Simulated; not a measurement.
Rf II, 103 electrons, occupied as [Rn] 5f14 6d1.5 7s1.5 (fractional occupations, a model configuration). Method: Dirac Kohn-Sham, PBE, spin-unpolarised, spherical densities, finite nucleus; open shells fill j = l - 1/2 first; Fermi nuclear charge, rms radius 5.95 fm (estimated from 0.836 A^(1/3) + 0.57 fm); computed with a radial shooting solver on a logarithmic mesh with Libxc functionals.

Normalised radial functions P(r) = r R(r) (large component), r in bohr:

r	6p1/2
0.0005686	0.0153
0.0007768	0.0197
0.001061	0.0253
0.001462	0.0330
0.001997	0.0429
0.00275	0.0566
0.003756	0.0744
0.005132	0.0978
0.007067	0.1281
0.009655	0.1622
0.01319	0.1948
0.01816	0.2122
0.02482	0.1897
0.0339	0.1012
0.04669	-0.0638
0.06378	-0.2367
0.08784	-0.2759
0.12	-0.0524
0.1639	0.3021
0.2258	0.3518
0.3084	-0.1247
0.4214	-0.5671
0.5803	-0.2305
0.7927	0.6089
1.083	1.0588
1.491	0.8433
2.038	0.4018
2.806	0.1108
3.833	0.0171
5.237	0.0012
7.212	0.0000
9.853	0.0000

6p1/2: eigenvalue -56.734 eV, 4 radial nodes at r = 0.0418, 0.126, 0.289, 0.635 bohr, <r> = 1.26 bohr, 90 % of the charge inside 1.82 bohr.

The run behind this took 0.29 s (wall time) on one thread (processor not recorded).
